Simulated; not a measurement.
Consider the ligand exchange at a B–O bond: `BOB1CO1` + `CB[SiH2]S` → `BS[SiH2]BC` + `OB1CO1`.

Calculated with an electronic-structure code (gas phase, PBE0-D4/def2-TZVP geometries, no zero-point term in ΔE). CCSD(T)/CBS is the MP2 limit (def2-TZVPP, def2-QZVPP) plus CCSD(T) − MP2 in def2-TZVPP, frozen cores. Functionals use def2-TZVPP. B3LYP here is the variant with VWN-RPA as its local correlation; programs differ in this. Each species was taken in one conformer, which may not be the lowest.

(1) Is it downhill or uphill in electronic energy at CCSD(T)/CBS, and by how much? (Estimate.)

(2) What do these levels give: r2SCAN-D4, PBE0-D4, B3LYP-D4, ωB97X-V, B2PLYP, r2SCAN, PBE0, CCSD/def2-TZVPP, CCSD(T)/def2-TZVPP, SCS-MP2/def2-QZVPP, MP2/CBS(def2), CCSD/CBS(def2)? (An estimate is asked.)

Largest T1 diagnostic among the species: 0.015.

## Answers

(1) The calculation gave: Uphill: ΔE = +5.8 kcal/mol.

(2) The calculation gave: r2SCAN-D4 4.2, PBE0-D4 3.7, B3LYP-D4 6.2, ωB97X-V 6.5, B2PLYP 6.6, r2SCAN 4.4, PBE0 4.3, CCSD/def2-TZVPP 6.9, CCSD(T)/def2-TZVPP 5.7, SCS-MP2/def2-QZVPP 6.6, MP2/CBS(def2) 4.8, CCSD/CBS(def2) 7.0 kcal/mol.

From PBE to PBE0 (25 % exact exchange), in def2-TZVPP and without D4, ΔE moves by +1.4 kcal/mol. The D4 term adds −1.0 kcal/mol with B3LYP and −0.6 kcal/mol with PBE0; it sums over pairs of atoms, weighted by their polarisabilities, and B3LYP, whose exchange is more repulsive, gets the larger term.

Wall-clock times of runs on species here (7 to 13 atoms): PBE0-D4/def2-TZVPP single point (4 runs), 1.7 to 6.5 s each; r2SCAN-D4/def2-TZVPP single point (4 runs), 3.4 to 10 s each; PBE0-D4/def2-TZVP relaxation (4 runs), 15 s to 3.1 min each; CCSD(T)/def2-TZVPP single point (4 runs), 29 s to 6 min each. They ran on 2 to 4 threads of various Arm Neoverse and Intel Xeon processors. The hosts were shared, and the program was a development build.
